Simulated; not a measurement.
`CB(F)[SiH3]`, relaxed with RKS PBE0-D4/def2-TZVP in the Gaussian-basis code of the program from a PBE-D4/def2-SVP geometry. The force threshold is 0.005 eV/Å; the program also tests the step.

Charge 0, multiplicity 1.

Start:

```xyz
10

C    -1.313   -0.872   -0.309
B     0.229   -0.668   -0.132
F     1.054   -1.717   -0.282
Si    1.109    1.127    0.341
H    -1.704   -0.177   -1.085
H    -1.603   -1.910   -0.570
H    -1.836   -0.575    0.627
H     1.843    1.025    1.656
H     0.101    2.241    0.460
H     2.121    1.525   -0.705
```

| step | energy (eV) | largest force (eV/Å) | largest move (Å) |
| --- | --- | --- | --- |
| 1 | -12400.7009 | 0.502 | 0.000 |
| 2 | -12400.7263 | 0.146 | 0.020 |
| 3 | -12400.7282 | 0.041 | 0.009 |
| 4 (rejected) | -12400.7282 | 0.052 | 0.002 |
| 5 | -12400.7283 | 0.022 | 0.001 |
| 6 | -12400.7284 | 0.009 | 0.006 |
| 7 | -12400.7284 | 0.002 | 0.003 |

End:

```xyz
10

C    -1.309   -0.868   -0.306
B     0.223   -0.655   -0.128
F     1.040   -1.694   -0.286
Si    1.109    1.128    0.344
H    -1.693   -0.192   -1.079
H    -1.582   -1.894   -0.560
H    -1.834   -0.575    0.612
H     1.832    1.016    1.642
H     0.112    2.228    0.461
H     2.102    1.507   -0.700
```

Run time 29 s (2 threads of a server CPU on a shared host); peak host memory 0.34 GiB.
